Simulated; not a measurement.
The same ligand exchange along the group B, Al, Ga, In.

Computed with an electronic-structure code on PBE0-D4/def2-TZVP structures; ΔE is electronic, products minus reactants. CCSD(T)/CBS is the MP2 limit (def2-TZVPP, def2-QZVPP) plus CCSD(T) − MP2 in def2-TZVPP, frozen cores. This one scheme is used for every species. Elements past krypton have def2 core potentials. For Ga, In outer-core shells are correlated without core-valence functions, which leaves a few kJ/mol of doubt a bond. Scalar relativity is left out up to krypton. One conformer a species, not always the lowest.

Order these by ΔE at CCSD(T)/CBS, lowest first. (An estimate is asked.)
A. `C[CH2][Ga]([Cl])[Cl]` + CH₃OH → `C[O][Ga]([Cl])[Cl]` + `CC`
B. `C[CH2][In]([Cl])[Cl]` + CH₃OH → `C[O][In]([Cl])[Cl]` + `CC`
C. `CCB(Cl)Cl` + CH₃OH → `COB(Cl)Cl` + `CC`
D. `C[CH2][Al]([Cl])[Cl]` + CH₃OH → `C[O][Al]([Cl])[Cl]` + `CC`

D (-1.41 eV), C (-1.31 eV), A (-0.52 eV), B (-0.27 eV).

Largest T1 diagnostic: 0.015, for `C[O][In]([Cl])[Cl]`.

Wall times of runs on species here: PBE0-D4/def2-TZVP vibrational analysis (10 runs), 20 s to 3.9 min each. They ran on 2 to 4 threads of various AMD EPYC, Arm Neoverse and Intel Xeon processors (where recorded), plus one NVIDIA H100 GPU for one of the runs. Some shared hosts and GPUs; development build.
